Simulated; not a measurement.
The calcium ion Ca2+, 18 electrons, occupied as [Ar] (the NIST ground configuration).

All-electron calculation, Dirac Kohn-Sham, PBE, spin-unpolarised, spherical densities, point nucleus. Program: a radial shooting solver on a logarithmic mesh with Libxc functionals.

Energy parts (hartree):
part                       energy
total                  -679.66344
kinetic                 685.03064
electron-nucleus      -1604.94092
Hartree                 275.92487
exchange-correlation    -35.67803

Orbitals (lengths in bohr, moments of r in powers of bohr; r(max) is where P^2 peaks):
1s1/2: occ. 2; eigenvalue (hartree) -145.6891; <r^4> 0.0001626; r(max) 0.05028; <r^2> 0.007943
2s1/2: occ. 2; eigenvalue (hartree) -15.79307; <r^4> 0.04384; r(max) 0.3000; <r^2> 0.1571
2p1/2: occ. 2; eigenvalue (hartree) -12.95731; <r^4> 0.03620; r(max) 0.2453; <r^2> 0.1317
2p3/2: occ. 4; eigenvalue (hartree) -12.82179; <r^4> 0.03717; r(max) 0.2473; <r^2> 0.1336
3s1/2: occ. 2; eigenvalue (hartree) -2.28691; <r^4> 3.780; r(max) 0.9930; <r^2> 1.528
3p1/2: occ. 2; eigenvalue (hartree) -1.59182; <r^4> 5.917; r(max) 1.042; <r^2> 1.845
3p3/2: occ. 4; eigenvalue (hartree) -1.57751; <r^4> 6.056; r(max) 1.048; <r^2> 1.867

The highest occupied level is 3p3/2 at -42.926 eV. Summed over all electrons, <r^2> = 15.34 bohr^2, which gives a Langevin (diamagnetic) susceptibility term of -12.2 x 10^-6 cm^3/mol. The density falls to 0.001 e/bohr^3 at r = 2.99 bohr. For comparison, the ionisation energy in NIST's Atomic Spectra Database is 50.913 eV (measured). In exact Kohn-Sham theory the highest level is minus the ionisation energy, but local and semilocal functionals leave it too shallow, through self-interaction and a potential that decays too fast; potentials with the right tail come closer.

Cost: the calculation behind this took 0.05 s of wall time on one thread (processor not recorded).
